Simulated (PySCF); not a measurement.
Isomers of [C7H10F]+ (charge +1), one GFN2-xTB conformer each. Single-point energies are computed at PBE0/pcSseg-1 (PySCF, gas phase, no added dispersion term), electronic only.

```csv
SMILES,GFN2-xTB relative energy (kJ/mol)
C=C(C)/C=C(/F)[CH+]C,118.5
CC[C@H](F)c1c[c+]1C,163.9
CC(C)(C)c1c[c+]1F,216.4
C=CC[CH+]/C=C\CF,173.1
C=C(C)/C=C(\F)[CH+]C,107.8
C[C@H]1C[CH+]C=C(F)C1,0.0
```

Conformers: `[CH2:1]=[C:2]([CH3:3])/[CH:4]=[C:5](/[F:6])[CH+:7][CH3:8]` (charge +1) with C1–C2–C4–C5 179°, C4–C5–C7–C8 -179°; `[CH3:1][CH2:2][C@H:3]([F:4])[c:5]1[cH:6][c+:7]1[CH3:8]` (charge +1) with C1–C2–C3–F4 -171°, C2–C3–C5–C6 -58°; `[CH2:1]=[CH:2][CH2:3][CH+:4]/[CH:5]=[CH:6]\[CH2:7][F:8]` (charge +1) with C1–C2–C3–C4 -93°, C2–C3–C4–C5 -93°, C3–C4–C5–C6 -171°, C5–C6–C7–F8 -174°; `[CH2:1]=[C:2]([CH3:3])/[CH:4]=[C:5](\[F:6])[CH+:7][CH3:8]` (charge +1) with C1–C2–C4–C5 178°, C4–C5–C7–C8 179°; `[CH3:1][C@H:2]1[CH2:3][CH+:4][CH:5]=[C:6]([F:7])[CH2:8]1` (charge +1) with C1–C2–C3–C4 80°, C2–C3–C4–C5 19°, C3–C4–C5–C6 5°, C5–C6–C8–C2 -25°.

**Question.** What does PBE0/pcSseg-1 give for the same structures?

**Answer.** 
```tsv
SMILES	PBE0/pcSseg-1 E (Eh)	PBE0/pcSseg-1 (kJ/mol)	GFN2-xTB (kJ/mol)	point group
C[C@H]1C[CH+]C=C(F)C1	-371.84437	0.0	0.0	C1
C=C(C)/C=C(\F)[CH+]C	-371.81316	81.9	107.8	near Cs
C=C(C)/C=C(/F)[CH+]C	-371.80594	100.9	118.5	near Cs
CC[C@H](F)c1c[c+]1C	-371.79402	132.2	163.9	C1
CC(C)(C)c1c[c+]1F	-371.77313	187.0	216.4	C1
C=CC[CH+]/C=C\CF	-371.77223	189.4	173.1	C1
```

Both levels put the same isomer lowest; measured from each level's own lowest isomer, the values differ by up to 31.7 kJ/mol (CC[C@H](F)c1c[c+]1C: 163.9 against 132.2). Neighbours under 21 kJ/mol apart (C=C(C)/C=C(\F)[CH+]C and C=C(C)/C=C(/F)[CH+]C; CC(C)(C)c1c[c+]1F and C=CC[CH+]/C=C\CF) can change places with a better method, another conformer or zero-point energy. C=C(C)/C=C(\F)[CH+]C and C=C(C)/C=C(/F)[CH+]C are stereoisomers, 19.0 kJ/mol apart in the conformers taken.

**Question.** Which frontier levels and rotational constants go with these structures?

**Answer.** 
```
               SMILES  HOMO (eV, PBE0/pcSseg-1)  LUMO (eV)       A, B, C (MHz)
C[C@H]1C[CH+]C=C(F)C1                    -13.69      -8.59    3115, 1839, 1403
 C=C(C)/C=C(\F)[CH+]C                    -12.34      -8.68   4997, 1101, 911.9
 C=C(C)/C=C(/F)[CH+]C                    -12.48      -8.79   3823, 1189, 917.5
  CC[C@H](F)c1c[c+]1C                    -13.73      -6.69    3217, 1350, 1035
    CC(C)(C)c1c[c+]1F                    -14.08      -6.89    3360, 1354, 1221
     C=CC[CH+]/C=C\CF                    -12.31      -8.14  4648, 876.3, 803.4
```

Timing: 6 timed runs behind this (PBE0/pcSseg-1 NMR shielding; inputs of 18 atoms) took 26 to 49 s of wall time each (median 40 s), on one thread of various Arm Neoverse and Intel Xeon processors (where recorded). Some hosts were shared, so the times are rough.
